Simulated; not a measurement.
Li III, 1 electrons, occupied as 1s1.

Method: Dirac Kohn-Sham, BLYP, spin-unpolarised, spherical densities, point nucleus; computed with a radial shooting solver on a logarithmic mesh with Libxc functionals.

Energy parts (eV):
part                    energy
total                 -118.499
kinetic                118.093
electron-nucleus      -240.472
Hartree                 24.868
exchange-correlation   -20.988

Orbitals (lengths in bohr, moments of r in powers of bohr; r(90%) holds 90 % of the orbital's charge):
orbital,occ.,eigenvalue (eV),r(90%),small-component weight
1s1/2,1,-99.2919,0.921,1.16e-04

The highest occupied level is 1s1/2 at -99.292 eV. Summed over all electrons, <r^2> = 0.3574 bohr^2, which gives a Langevin (diamagnetic) susceptibility term of -0.283 x 10^-6 cm^3/mol.

Time and hardware: the run behind this took 0.04 s (wall time) on one thread (processor not recorded).
